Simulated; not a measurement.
`C#CBO` + `[Cl][InH][Cl]` → `C#[C][In]([Cl])[Cl]` + `BO`  (formal exchange of groups at a C–B bond)

Program: an electronic-structure code. Geometries: PBE0-D4/def2-TZVP. ΔE: electronic, gas phase. CCSD(T)/CBS is the MP2 limit (def2-TZVPP, def2-QZVPP) plus CCSD(T) − MP2 in def2-TZVPP, frozen cores. This one scheme is used for every species. DFT in def2-TZVPP. def2 core potentials past Kr. For In outer-core shells are correlated without core-valence functions, which leaves a few kJ/mol of doubt a bond. Each species was taken in one conformer, which may not be the lowest.

```
             level  ΔE (kcal/mol)  difference from CCSD(T)/CBS
            B97M-V           13.4                          5.9
        r2SCAN0-D4           10.7                          3.2
          BHLYP-D4            9.2                          1.7
           ωB97M-V            9.2                          1.7
            B2PLYP            8.8                          1.3
          PBE-QIDH            8.4                          0.9
               PBE           12.2                          4.7
            revPBE           11.4                          3.9
              BLYP           11.6                          4.1
              PBE0           11.1                          3.6
             BHLYP            9.9                          2.4
         CAM-B3LYP           10.4                          2.9
RPA@PBE/def2-TZVPP            5.3                         -2.2
      MP2/def2-SVP            7.1                         -0.4
     HF/def2-TZVPP            7.6                          0.1
SCS-MP2/def2-QZVPP            6.1                         -1.4
       CCSD(T)/CBS            7.5                            0
```

Largest T1 diagnostic among the species: 0.015.

Leaving LDA and LC-ωPBE aside and taking each functional with its dispersion term where it has one, the values spread over 5.0 kcal/mol, from PBE-QIDH to B97M-V. LDA lies +2.7 kcal/mol from PBE without D4. From r2SCAN to r2SCAN0 (25 % exact exchange), in def2-TZVPP and without D4, ΔE moves by −0.8 kcal/mol.

CCSD(T)/CBS has its own doubt, a few kJ/mol and more with outer-core shells, so smaller differences from it don't rank the levels.

Wall-clock times of runs on species here (4 to 7 atoms): CCSD(T)/def2-SVP single point (4 runs), 0.3 to 3.5 s each; LC-wPBE/def2-TZVPP single point (2 runs), 1.7 to 2.2 s each; r2SCAN0-D4/def2-TZVPP single point (4 runs), 1.3 to 4.9 s each; MP2/def2-QZVPP single point (3 runs), 6 to 11 s each; CCSD(T)/def2-TZVPP single point (4 runs), 2.5 to 92 s each; PBE0-D4/def2-TZVP vibrational analysis (4 runs), 13 to 87 s each. They ran on 2 to 4 threads of Arm Neoverse V2 (where recorded). Some hosts were shared, so the times are rough. The program was a development build.
